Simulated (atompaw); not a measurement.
No (Z = 102): one change to a PAW (atompaw) potential, before and after

- Element: nobelium
- Generator: atompaw 4.2.0.5
- Type: PAW
- Functional: PBE
- Relativity: scalar-relativistic
- Frozen core: [Xe] 4f14 5d10
- Valence charge: 24
- Reference configuration: 5f14 6s2 6p6 7s2 7p0
- Partial waves: 6s (bound): rc 2.25 bohr; 7s (bound): rc 3.00 bohr; 6p (bound): rc 2.05 bohr; 7p (bound, empty): rc 3.00 bohr; 6d channel at 0.05 Ry: rc 3.00 bohr; 5f (bound): rc 1.15 bohr; 5f channel at 1.2 Ry: rc 1.15 bohr
- Local potential: troulliermartins scheme with l = 4 at 1 Ry, radius 2.70 bohr
- Core correction: smooth core density matched at 2.95 bohr
- Augmentation charge: sinc compensation charge, radius 2.55 bohr; PAW radius 3.00 bohr; waves and projectors: custom polynom vanderbiltortho

Change: waves 6s (bound); 7s (bound); 6p (bound); 7p (bound); 6d channel at 0.05 Ry; 5f (bound); 5f channel at 1.2 Ry; augmentation sinc compensation charge, radius 2.55 bohr; PAW radius 3.00 bohr; waves and projectors: bloechl.

Cutoffs: the cutoffs (Ry, on a coarse ladder) from which the occupation-weighted sum of valence levels, in a spherical-Bessel basis at the reference potential, stays within 10 and 1 mRy of its value at 400 Ry; they do not see the model core or the augmentation charge, which bear on the density cutoff.

What does the change do?

The potential gets softer (160 Ry and 260 Ry → 35 Ry and 40 Ry); the range in which the p phases agree widens (upper end 1.0 → 4.4); the range in which the d phases agree widens (upper end 0.5 → 2.0); neither file shows a bound ghost.

```csv
quantity,base,changed
"cutoff, loose",160 Ry,35 Ry
"cutoff, tight",260 Ry,40 Ry
loose cutoff by channel (10 mRy a level),"s 10 Ry, p 15 Ry, f 90 Ry","s 12 Ry, p 15 Ry, f 25 Ry"
bound ghosts,none,none
s: phases at 3.00 bohr within 0.05 rad from the reference energy up to (Ry; the scan ends near 5),2.0,2.4
p: phases at 3.00 bohr within 0.05 rad from the reference energy up to (Ry; the scan ends near 5),1.0,4.4
d: phases at 3.00 bohr within 0.05 rad from the reference energy up to (Ry; the scan ends near 5),0.5,2.0
f: phases at 3.00 bohr within 0.05 rad from the reference energy up to (Ry; the scan ends near 5),to the end of the scan,4.7
lowest overlap eigenvalue by channel,"s 0.44, p 0.53, d 1.00, f 0.98","s 0.55, p 0.75, d 0.80, f 0.95"
```

 The cutoffs see the waves, projectors and local potential, not the compensation charge or the core.

Two timed runs behind this took 18 s of wall time each, on one thread (processor not recorded).
